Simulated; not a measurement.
A set of 12 reactions (redistribution), with CCSD(T)/CBS values in kJ/mol:

```csv
reaction,ΔE
`CB(F)C=O` + `[OH][Al]([F])[SeH]` → `O=CB(F)F` + `[CH3][Al]([OH])[SeH]`,35.8
`[F][Al]([F])[I]` + `CC(C)[NH][InH][F]` → `CC(C)[NH][Al]([F])[F]` + `[F][InH][I]`,-68.4
`[CH3][Zr]([OH])([I])[I]` + `C[O][Zr]([OH])([OH])[SH]` → `C[O][Zr]([CH3])([I])[I]` + `[OH][Zr]([OH])([OH])[SH]`,-6.5
`C[NH][Al]([OH])[F]` + `[OH][Al]([OH])[O][SiH3]` → `[OH][Al]([F])[O][SiH3]` + `C[NH][Al]([OH])[OH]`,7.8
`C[NH][Al]([OH])[F]` + `OBCCl` → `[OH][Al]([F])[CH2]Cl` + `CNBO`,-14.7
`F[SiH]([SiH3])Cl` + `OCOC[SiH3]` → `F[SiH](Cl)C[SiH3]` + `OCO[SiH3]`,-204.8
`[NH]=[V]([NH2])([OH])[F]` + `[CH3][Ge]([NH2])([OH])[F]` → `[NH]=[V]([NH2])([NH2])[F]` + `[CH3][Ge]([OH])([OH])[F]`,12.6
`C[S][Zn][OH]` + `BCB(C)F` → `C[S][Zn][F]` + `BCB(C)O`,-24.0
`C[SiH2]OB(N)F` + `C[SiH2]B[SiH3]` → `C[SiH2]B(N)F` + `C[SiH2]OB[SiH3]`,-2.6
`F[SiH]([SiH3])Cl` + `CS[SiH2][GeH3]` → `CS[SiH](F)[SiH3]` + `Cl[SiH2][GeH3]`,2.2
`NBO[SiH2]F` + `F[SiH](F)[GeH3]` → `N[BH][GeH3]` + `F[SiH2]O[SiH](F)F`,-16.2
`C[SiH2][SiH](C)F` + `O[SiH2][SiH](O)Cl` → `C[SiH](F)[SiH2]O` + `C[SiH2][SiH](O)Cl`,-1.3
```

Computed with an electronic-structure code on PBE0-D4/def2-TZVP structures; ΔE is electronic, products minus reactants. CCSD(T)/CBS is the MP2 limit (def2-TZVPP, def2-QZVPP) plus CCSD(T) − MP2 in def2-TZVPP, frozen cores. This one scheme is used for every species. DFT in def2-TZVPP. B3LYP here is the variant with VWN-RPA as its local correlation; programs differ in this. def2 core potentials past Kr. For Ge, I, In, Se, V, Zr outer-core shells are correlated without core-valence functions, which leaves a few kJ/mol of doubt a bond. Scalar relativity is left out up to krypton. One conformer a species, not always the lowest. Close contacts that the SMILES don't draw, and that count in the energies: Cl···Al 2.59 Å in `[OH][Al]([F])[CH2]Cl`.

Q: Give the mean, mean absolute and largest difference (level minus CCSD(T)/CBS, kJ/mol) for: r2SCAN-D4, B3LYP-D4, ωB97X-V, ωB97M-V, PBE, PBE0, HF/def2-TZVPP, SCS-MP2/def2-TZVPP, CCSD/def2-TZVPP, HF/def2-QZVPP, MP2/def2-QZVPP, SCS-MP2/def2-QZVPP, HF/CBS(def2), CCSD/CBS(def2). (Best estimate.)

A: Computed: 
```tsv
level	mean	mean absolute	largest
r2SCAN-D4	0.5	3.8	-9.1
B3LYP-D4	0.0	4.0	-12.7
ωB97X-V	0.8	3.4	9.8
ωB97M-V	-0.9	3.0	-9.3
PBE	2.2	7.6	31.4
PBE0	1.0	5.4	18.0
HF/def2-TZVPP	-2.3	5.4	-26.9
SCS-MP2/def2-TZVPP	-1.3	2.3	-9.9
CCSD/def2-TZVPP	-0.3	1.5	-5.2
HF/def2-QZVPP	-2.6	5.5	-26.3
MP2/def2-QZVPP	-1.4	2.7	-15.9
SCS-MP2/def2-QZVPP	-1.3	2.1	-11.7
HF/CBS(def2)	-2.6	5.5	-26.2
CCSD/CBS(def2)	-0.1	1.3	3.8
```

The largest T1 diagnostic in the set is 0.031, for `[NH]=[V]([NH2])([NH2])[F]` (customary mark 0.02).

CCSD(T)/CBS is a level of theory with its own doubt, and the functionals carry their triple-zeta basis error, so these figures describe this set and don't rank the functionals.

Wall times of runs on species here (4 to 15 atoms): PBE0-D4/def2-TZVPP single point (46 runs), 0.85 to 13 s each on 2 to 4 threads, plus one NVIDIA H100 GPU for 5 of the runs; wB97X-V/def2-TZVPP single point (46 runs), 2.2 to 25 s each on 2 to 4 threads, plus one NVIDIA H100 GPU for 5 of the runs; CCSD(T)/def2-QZVPP single point, 27 s on one NVIDIA H100 GPU, with 2 threads; PBE0-D4/def2-TZVP vibrational analysis (30 runs), 29 s to 11 min each on 2 to 4 threads, plus one NVIDIA H100 GPU for 2 of the runs. They ran on various AMD EPYC, Arm Neoverse and Intel Xeon processors (where recorded). Some hosts and some GPUs were shared with other jobs. The program was a development build.
